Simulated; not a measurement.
Values are calculated unless marked as measured or tabulated.
Question: U3+, configuration [Rn] 5f3. Level of theory: scalar-relativistic Kohn-Sham, PBE, spin-unpolarised, spherical densities, point nucleus (a radial shooting solver on a logarithmic mesh with Libxc functionals). Some entries of the table are withheld. Estimate them.

| orbital | occ. | eigenvalue (hartree) | <r> (bohr) |
|---|---|---|---|
| 1s | 2 | -4267.836 | 0.01363 |
| 2s | 2 | -798.6487 | 0.05726 |
| 2p | 6 | -663.1540 | 0.05340 |
| 3s | 2 | -202.2663 | 0.1478 |
| 3p | 6 | -164.6748 | 0.1521 |
| 3d | 10 | -132.1879 | 0.1383 |
| 4s | 2 | -52.16715 | (1) |
| 4p | 6 | -39.89495 | 0.3449 |
| 4d | 10 | -27.58261 | 0.3580 |
| 4f | 14 | (2) | 0.3546 |
| 5s | 2 | -12.23446 | 0.6669 |
| 5p | 6 | -8.44658 | 0.7513 |
| 5d | 10 | -4.46929 | 0.8833 |
| 6s | 2 | (3) | 1.465 |
| 6p | 6 | -1.67248 | 1.783 |
| 5f | 3 | -0.94508 | 1.412 |

Answer: 
(1) 4s <r> (bohr): 0.3201
(2) 4f eigenvalue (hartree): -14.53208
(3) 6s eigenvalue (hartree): -2.59002

The calculation behind this took 0.2 s (wall time) on one thread (processor not recorded).
